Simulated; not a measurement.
The numbers below are computed, except where a source is named.
Exchange energies: the exact (Fock) value of the Kohn-Sham orbitals and density-functional approximations, as 100 (|E| - |E exact|)/|E exact|, negative where the magnitude is too small. Species: No+ [Rn] 5f14 7s1; C4+ [He]. Code: a radial shooting solver on a logarithmic mesh with Libxc functionals. Model: non-relativistic Kohn-Sham, LDA (Slater exchange, Perdew-Wang correlation), spin-polarised, spherical densities, point nucleus. Every spin shell is full or empty, so the densities are truly spherical. Functionals are evaluated on that one density, not self-consistently.

exact (hartree): No+ -511.515; C4+ -3.49517
LDA: No+ -3.35; C4+ -14.09
PBE: No+ -0.29; C4+ -1.79
PBEsol: No+ -1.58; C4+ -6.10
revPBE: No+ -0.22; C4+ -0.32
PW91: No+ +0.08; C4+ -1.49
PW86: No+ -0.43; C4+ 0.00
OPTX: No+ +2.23; C4+ -0.40
AM05: No+ -3.20; C4+ -10.88
SOGGA: No+ -1.59; C4+ -6.33
EV93: No+ -0.53; C4+ +4.08
APBE: No+ +0.24; C4+ -0.23
TPSS: No+ -0.44; C4+ +0.14
MS2: No+ -0.64; C4+ +0.21
TASK: No+ -1.62; C4+ +0.15

Of two timed runs behind this, the shorter needed 0.06 s of wall time and the longer 0.35 s, on one thread (processor not recorded).
